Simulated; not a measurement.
A set of 12 reactions (hydrogenolysis), with CCSD(T)/CBS values in kJ/mol:

```csv
reaction,ΔE
`[F][Ge]1([SH])[CH2][NH]1` + H₂ → `[F][GeH]1[CH2][NH]1` + H₂S,24.2
`[CH3][InH][C]#CS` + H₂ → `[CH3][InH2]` + `C#CS`,31.6
`CC(C)=CC(C)C` + H₂ → `C=C(C)C` + `CCC`,-50.4
`C[SiH2][CH2][GaH][SiH3]` + H₂ → `[CH3][GaH][SiH3]` + `C[SiH3]`,-3.3
`CC1(O)[SiH2]S1` + H₂ → `CC1[SiH2]S1` + H₂O,-100.9
`C[Se][SiH2]F` + H₂ → `F[SiH2][SeH]` + CH₄,-81.9
`[OH][GeH2][B](O)Cl` + H₂ → `OBCl` + `[OH][GeH3]`,-27.2
`FC=C(I)I` + H₂ → `F/C=C\I` + HI,-71.8
`F[C@@H]1CCO[C@H]1F` + H₂ → `FC1CCCO1` + H–F,-100.1
`C[Se][SiH2]F` + H₂ → `C[Se][SiH3]` + H–F,106.2
`O[SiH](S)P[SiH3]` + H₂ → `O[SiH](P)S` + SiH₄,12.5
`F[SiH]([SiH3])I` + H₂ → `[SiH3][SiH2]I` + H–F,103.4
```

Gas-phase electronic energies from the program, PBE0-D4/def2-TZVP geometries. CBS: MP2 limit from def2 TZ/QZ plus the TZ coupled-cluster correction, frozen cores. This one scheme is used for every species. DFT in def2-TZVPP. B3LYP here is the variant with VWN-RPA as its local correlation; programs differ in this. Elements past krypton have def2 core potentials. For Ga, Ge, I, In, Se outer-core shells are correlated without core-valence functions, which leaves a few kJ/mol of doubt a bond. Scalar relativity is left out up to krypton. Each species was taken in one conformer, which may not be the lowest.

Task: Give the mean, mean absolute and largest difference (level minus CCSD(T)/CBS, kJ/mol) for: PBE-D4, PBE0-D4, ωB97X-V, B2PLYP, PBE, B3LYP, HF/def2-TZVPP, MP2/def2-TZVPP, CCSD/def2-TZVPP, CCSD(T)/def2-TZVPP, MP2/def2-QZVPP, SCS-MP2/def2-QZVPP, MP2/CBS(def2), CCSD/CBS(def2). (Best estimate.)

Result: the program gave:
| level | mean | mean absolute | largest |
| --- | --- | --- | --- |
| PBE-D4 | 3.7 | 5.8 | 18.0 |
| PBE0-D4 | -1.6 | 4.6 | -8.6 |
| ωB97X-V | -2.0 | 6.4 | 14.8 |
| B2PLYP | -4.8 | 7.7 | -14.6 |
| PBE | -2.5 | 6.7 | 13.6 |
| B3LYP | -10.0 | 13.1 | -24.9 |
| HF/def2-TZVPP | -22.7 | 23.7 | -46.4 |
| MP2/def2-TZVPP | 3.8 | 4.7 | 10.6 |
| CCSD/def2-TZVPP | -7.3 | 7.5 | -16.6 |
| CCSD(T)/def2-TZVPP | -1.9 | 2.9 | -7.3 |
| MP2/def2-QZVPP | 4.9 | 6.0 | 13.1 |
| SCS-MP2/def2-QZVPP | 0.0 | 3.3 | -7.4 |
| MP2/CBS(def2) | 5.7 | 7.1 | 15.8 |
| CCSD/CBS(def2) | -5.4 | 5.4 | -9.3 |

The largest T1 diagnostic in the set is 0.014, for `[CH3][InH][C]#CS` (customary mark 0.02).

CCSD(T)/CBS is a level of theory with its own doubt, and the functionals carry their triple-zeta basis error, so these figures describe this set and don't rank the functionals.

Wall-clock times of runs on species here (2 to 21 atoms): PBE-D4/def2-TZVPP single point (34 runs), 0.1 to 8.5 s each on 2 to 4 threads, plus one NVIDIA H100 GPU for 2 of the runs; wB97X-V/def2-TZVPP single point (34 runs), 0.15 to 18 s each on 2 to 4 threads, plus one NVIDIA H100 GPU for 2 of the runs; MP2/def2-QZVPP single point (22 runs), 11 to 42 s each on 2 to 4 threads, plus one NVIDIA H100 GPU for 2 of the runs; PBE0-D4/def2-TZVP vibrational analysis (31 runs), 0.15 s to 4.1 min each on 2 to 4 threads, plus one NVIDIA H100 GPU for one of the runs. They ran on various AMD EPYC, Arm Neoverse and Intel Xeon processors (where recorded). Some hosts and some GPUs were shared, and the program was a development build.
